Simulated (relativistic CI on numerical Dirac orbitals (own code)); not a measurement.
**Level scheme of Bk51+**

Computed by Dirac-Coulomb-Breit CI, separate exchange-only KLI orbitals for each configuration, model QED (radiative potential, 1s self-energy scaled to tabulated hydrogen-like ionisation energies), unscaled Slater integrals (own radial code, finite nucleus).

CI space (outside the closed core [Ar] 3d10): 4s²4p⁶4d¹⁰, 4s²4p⁶4d⁹4f, 4s²4p⁵4d¹⁰4f, 4s4p⁶4d¹⁰4f, 4s²4p⁶4d⁹5s, 4s²4p⁶4d⁹5p, 4s²4p⁶4d⁹5d, 4s²4p⁵4d¹⁰5s, 4s²4p⁶4d⁹5f, 4s²4p⁵4d¹⁰5p, 4s²4p⁶4d⁹5g, 4s²4p⁶4d⁹6s, 4s²4p⁵4d¹⁰5d, 4s4p⁶4d¹⁰5s, 4s²4p⁶4d⁹6p, 4s²4p⁵4d¹⁰5f, 4s²4p⁶4d⁹6d, 4p⁶4d¹⁰4f², 4p⁶4d⁹4f³, 4p⁵4d¹⁰4f³, 4p⁶4d⁹4f²5s, 4p⁶4d⁹4f²5p, 4p⁶4d⁹4f²5d. Double excitations out of closed p, d and f shells are left out; levels of such configurations are missing from the list, as are those of other unlisted configurations, and high levels can miss mixing partners. These lack a partner that the ground configuration has and come out too high: 4s²4p⁵4d¹⁰5s, 4s²4p⁶4d⁹5f, 4s²4p⁵4d¹⁰5p, 4s²4p⁶4d⁹5g, 4s²4p⁶4d⁹6s.

| No. | Configuration | Term | J | E (Ry) | % | Next component (%) | jj configuration (%) |
| --- | --- | --- | --- | --- | --- | --- | --- |
| 1 | 4s²4p⁶4d¹⁰ | ¹S | 0 | 0.0000 | 100 |  | closed (100) |
| 2 | 4s²4p⁶4d⁹4f | ³P° | 0 | 22.2667 | 100 |  | 4d5/2^5 4f5/2 (100) |
| 3 | 4s²4p⁶4d⁹4f | ³P° | 1 | 22.6420 | 72 | 28 ³D° | 4d5/2^5 4f5/2 (94) |
| 4 | 4s²4p⁶4d⁹4f | ³H° | 5 | 23.0365 | 55 | 41 ¹H° | 4d5/2^5 4f5/2 (100) |
| 5 | 4s²4p⁶4d⁹4f | ³D° | 2 | 23.1336 | 53 | 25 ³F° | 4d5/2^5 4f5/2 (98) |
| 6 | 4s²4p⁶4d⁹4f | ³F° | 3 | 23.4357 | 56 | 17 ³D° | 4d5/2^5 4f5/2 (98) |
| 7 | 4s²4p⁶4d⁹4f | ³G° | 4 | 23.5020 | 50 | 25 ¹G° | 4d5/2^5 4f5/2 (100) |
| 8 | 4s²4p⁶4d⁹4f | ³H° | 6 | 24.3738 | 100 |  | 4d5/2^5 4f7/2 (100) |
| 9 | 4s²4p⁶4d⁹4f | ¹D° | 2 | 24.4916 | 51 | 32 ³P° | 4d5/2^5 4f7/2 (97) |
| 10 | 4s²4p⁶4d⁹4f | ³F° | 4 | 24.9342 | 66 | 31 ¹G° | 4d5/2^5 4f7/2 (100) |
| 11 | 4s²4p⁶4d⁹4f | ³G° | 5 | 25.1260 | 81 | 17 ¹H° | 4d5/2^5 4f7/2 (100) |
| 12 | 4s²4p⁶4d⁹4f | ³D° | 3 | 25.2062 | 47 | 43 ¹F° | 4d5/2^5 4f7/2 (97) |
| 13 | 4s²4p⁶4d⁹4f | ³D° | 1 | 25.9926 | 63 | 25 ³P° | 4d5/2^5 4f7/2 (68) |
| 14 | 4s²4p⁶4d⁹4f | ³H° | 4 | 28.1709 | 82 | 15 ¹G° | 4d3/2^3 4d5/2^6 4f5/2 (99) |
| 15 | 4s²4p⁶4d⁹4f | ³F° | 2 | 28.4084 | 49 | 41 ¹D° | 4d3/2^3 4d5/2^6 4f5/2 (98) |
| 16 | 4s²4p⁶4d⁹4f | ³G° | 3 | 28.9761 | 69 | 26 ¹F° | 4d3/2^3 4d5/2^6 4f5/2 (99) |
| 17 | 4s²4p⁶4d⁹4f | ³D° | 2 | 29.5502 | 43 | 42 ³P° | 4d3/2^3 4d5/2^6 4f7/2 (97) |
| 18 | 4s²4p⁶4d⁹4f | ³H° | 5 | 29.8867 | 44 | 41 ¹H° | 4d3/2^3 4d5/2^6 4f7/2 (100) |
| 19 | 4s²4p⁶4d⁹4f | ³F° | 3 | 30.2125 | 40 | 35 ³D° | 4d3/2^3 4d5/2^6 4f7/2 (99) |
| 20 | 4s²4p⁶4d⁹4f | ³G° | 4 | 30.3224 | 47 | 29 ¹G° | 4d3/2^3 4d5/2^6 4f7/2 (100) |
| 21 | 4s²4p⁶4d⁹4f | ¹P° | 1 | 32.0301 | 89 | 9 ³D° | 4d3/2^3 4d5/2^6 4f5/2 (73) |
| 22 | 4s²4p⁵4d¹⁰4f | ³D | 1 | 48.9942 | 100 |  | 4p3/2^3 4f5/2 (100) |
| 23 | 4s²4p⁵4d¹⁰4f | ³G | 4 | 49.5231 | 55 | 41 ¹G | 4p3/2^3 4f5/2 (100) |
| 24 | 4s²4p⁵4d¹⁰4f | ³D | 2 | 49.5514 | 61 | 38 ³F | 4p3/2^3 4f5/2 (92) |
| 25 | 4s²4p⁵4d¹⁰4f | ³F | 3 | 49.8695 | 52 | 23 ³G | 4p3/2^3 4f5/2 (100) |
| 26 | 4s²4p⁵4d¹⁰4f | ³G | 5 | 50.8350 | 100 |  | 4p3/2^3 4f7/2 (100) |
| 27 | 4s²4p⁵4d¹⁰4f | ¹F | 3 | 51.1870 | 45 | 41 ³D | 4p3/2^3 4f7/2 (100) |
| 28 | 4s²4p⁵4d¹⁰4f | ³F | 4 | 51.5553 | 70 | 25 ¹G | 4p3/2^3 4f7/2 (100) |
| 29 | 4s²4p⁵4d¹⁰4f | ¹D | 2 | 51.7108 | 64 | 19 ³D | 4p3/2^3 4f7/2 (92) |
| 30 | 4s²4p⁶4d⁹5s | ³D | 3 | 64.6025 | 100 |  | 4d5/2^5 5s (100) |

Energies count from the lowest computed level; ° marks odd parity. Filled j subshells are mostly left out of the jj labels.

The mean weight of the leading LS term, summed over parents, in these 30 levels is 67 %, and that of the leading jj configuration (from the same eigenvectors) 97 %, so jj coupling describes them better and the LS labels are nominal.

At this charge energies of transitions that change n are usually good to better than 1 %, and those within a shell (Δn = 0) to a few per cent.

LS names give the leading component of a level, which can be under half, so a name can repeat, a term be missing and a line seem to break the LS rules.

The run behind this took 3.4 s (wall time) on one thread of Intel Xeon Platinum 8488C (Sapphire Rapids). The host was shared with other jobs, which can slow a run.
